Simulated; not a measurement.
Reactions of CH₄ClIn (`[CH3][InH][Cl]`).

Computed with an electronic-structure code on PBE0-D4/def2-TZVP structures; ΔE is electronic, products minus reactants. CBS: MP2 limit from def2 TZ/QZ plus the TZ coupled-cluster correction, frozen cores. This one scheme is used for every species. Double bonds are as drawn, so ΔE can hold a change between cis and trans. DFT in def2-TZVPP. Elements past krypton have def2 core potentials. For Br, In outer-core shells are correlated without core-valence functions, which leaves a few kJ/mol of doubt a bond. Scalar relativity is left out up to krypton. Each species was taken in one conformer, which may not be the lowest.

```csv
reaction,ωB97X-V (kcal/mol),CCSD(T)/CBS(def2) (kcal/mol)
`[CH3][InH][Cl]` + `C=C=CO` → `C=C=C[O][InH][CH3]` + HCl,18.7,16.0
`[CH3][InH][Cl]` + `C=C` → `C=[CH][InH][Cl]` + CH₄,-2.4,-2.5
`[CH3][InH][Cl]` + `CC(C)=O` → `[CH3][InH][CH3]` + `CC(=O)Cl`,37.9,37.6
`[CH3][InH][Cl]` + H₂ → `[CH3][InH2]` + HCl,28.6,30.1
`[CH3][InH][Cl]` + `[OH][AlH]/[CH]=C/F` → `[CH3][InH]/[CH]=C\F` + `[OH][AlH][Cl]`,-1.3,-2.0
`[CH3][InH][Cl]` + `C[Si](F)(F)CO` → `[CH3][In]([F])[Cl]` + `C[SiH](F)CO`,22.6,22.6
`[CH3][InH][Cl]` + `CB(N)Br` → `[CH3][InH][Br]` + `CB(N)Cl`,-5.9,-5.6
`[CH3][InH][Cl]` + `FC1N[SiH2]1` → `CN1[SiH2]C1F` + `[Cl][InH2]`,11.2,13.8
`[CH3][InH][Cl]` + `COBCS` → `C[O][In]([CH3])[Cl]` + `BCS`,31.0,29.5
`[CH3][InH][Cl]` + `F[Si](F)(F)Br` → `[CH3][In]([Cl])[Br]` + `F[SiH](F)F`,-13.3,-14.6
```

Largest T1 diagnostic: 0.015, for `C=C=C[O][InH][CH3]`.

Wall times of runs on species here (2 to 13 atoms): PBE0-D4/def2-TZVPP single point (30 runs), 0.05 to 13 s each on 2 to 4 threads, plus one NVIDIA H100 GPU for one of the runs; PBE0-D4/def2-TZVP vibrational analysis (25 runs), 0.15 s to 3.6 min each on 2 to 4 threads, plus one NVIDIA H100 GPU for one of the runs. They ran on various AMD EPYC, Arm Neoverse and Intel Xeon processors (where recorded). Some hosts and some GPUs were shared with other jobs. The program was a development build.
